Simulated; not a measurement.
Program: an electronic-structure code. Geometries: PBE0-D4/def2-TZVP. ΔE: electronic, gas phase. CCSD(T)/CBS is the MP2 limit (def2-TZVPP, def2-QZVPP) plus CCSD(T) − MP2 in def2-TZVPP, frozen cores. DFT in def2-TZVPP. def2 core potentials past Kr. For Te outer-core shells are correlated without core-valence functions, which leaves a few kJ/mol of doubt a bond. One conformer a species, not always the lowest.

`C=C(F)[Te]C` + `CB[SiH3]` → `CB[Te]C` + `C=C(F)[SiH3]`  (redistribution)

`C=C(F)[Te]C`:

Z-matrix (Å, degrees):
```
C
Te 1 2.137
H 1 1.087 2 110.0
H 1 1.089 2 106.8 3 -119.5
H 1 1.087 2 108.8 3 122.0
C 2 2.098 1 94.4 3 -68.0
F 6 1.343 2 114.1 1 -49.1
C 6 1.322 2 125.7 1 134.6
H 8 1.080 6 120.2 2 -6.9
H 8 1.084 6 120.6 2 173.2
```

`CB[SiH3]`:

```xyz
10

C     0.879    0.350    1.265
B    -0.381   -0.201    0.549
Si   -0.655   -0.181   -1.450
H     1.509   -0.552    1.377
H     0.708    0.711    2.282
H     1.477    1.067    0.702
H    -1.242   -0.712    1.213
H    -1.068   -1.518   -1.963
H     0.540    0.264   -2.223
H    -1.767    0.770   -1.753
```

`CB[Te]C`:

Cartesian coordinates in Å:
```
C -1.423 -0.587 0.350
B -1.023 0.909 0.515
Te 0.863 1.741 0.061
C 1.888 -0.014 -0.621
H -2.295 -0.656 -0.311
H -0.647 -1.250 -0.035
H -1.764 -0.979 1.316
H -1.800 1.720 0.931
H 1.379 -0.418 -1.493
H 2.900 0.284 -0.891
H 1.922 -0.750 0.179
```

`C=C(F)[SiH3]`:

Z-matrix (Å, degrees):
```
Si
C 1 1.877
H 1 1.485 2 109.8
H 1 1.485 2 109.8 3 119.7
H 1 1.483 2 107.6 3 -120.1
F 2 1.354 1 114.2 3 -59.8
C 2 1.323 1 126.7 3 120.2
H 7 1.084 2 121.6 1 180.0
H 7 1.082 2 119.7 1 -0.0
```

```json
{"level": "r2SCAN-D4", "ΔE (kcal/mol)": "-29.9", "difference from CCSD(T)/CBS": "0.8"}
{"level": "ωB97M-V", "ΔE (kcal/mol)": "-29.8", "difference from CCSD(T)/CBS": "0.9"}
{"level": "PBE", "ΔE (kcal/mol)": "-28.4", "difference from CCSD(T)/CBS": "2.3"}
{"level": "r2SCAN", "ΔE (kcal/mol)": "-29.8", "difference from CCSD(T)/CBS": "0.9"}
{"level": "PBE0", "ΔE (kcal/mol)": "-29.2", "difference from CCSD(T)/CBS": "1.5"}
{"level": "SCS-MP2/def2-TZVPP", "ΔE (kcal/mol)": "-30.8", "difference from CCSD(T)/CBS": "-0.1"}
{"level": "CCSD(T)/def2-TZVPP", "ΔE (kcal/mol)": "-30.5", "difference from CCSD(T)/CBS": "0.2"}
{"level": "HF/def2-QZVPP", "ΔE (kcal/mol)": "-30.2", "difference from CCSD(T)/CBS": "0.5"}
{"level": "SCS-MP2/def2-QZVPP", "ΔE (kcal/mol)": "-30.9", "difference from CCSD(T)/CBS": "-0.2"}
{"level": "MP2/CBS(def2)", "ΔE (kcal/mol)": "-32.1", "difference from CCSD(T)/CBS": "-1.4"}
{"level": "CCSD(T)/CBS", "ΔE (kcal/mol)": "-30.7", "difference from CCSD(T)/CBS": "0"}
```

Largest T1 diagnostic among the species: 0.013.

From PBE to PBE0 (25 % exact exchange), in def2-TZVPP and without D4, ΔE moves by −0.8 kcal/mol.

CCSD(T)/CBS has its own doubt, a few kJ/mol and more with outer-core shells, so smaller differences from it don't rank the levels.

Wall times of runs on species here (9 to 11 atoms): PBE0-D4/def2-TZVPP single point (4 runs), 2.3 to 3 s each on 2 to 4 threads; r2SCAN-D4/def2-TZVPP single point (4 runs), 4.2 to 5.5 s each on 2 to 4 threads; wB97M-V/def2-TZVPP single point (4 runs), 9.5 to 13 s each on 2 to 4 threads; MP2/def2-QZVPP single point (4 runs), 15 to 22 s each on 2 to 4 threads; PBE0-D4/def2-TZVP vibrational analysis (2 runs), 94 s to 1.8 min each on 2 threads; CCSD(T)/def2-TZVPP single point (4 runs), 52 s to 4.4 min each on 2 to 4 threads. They ran on Arm Neoverse V1 or Arm Neoverse V2 (where recorded). Some hosts were shared with other jobs. The program was a development build.
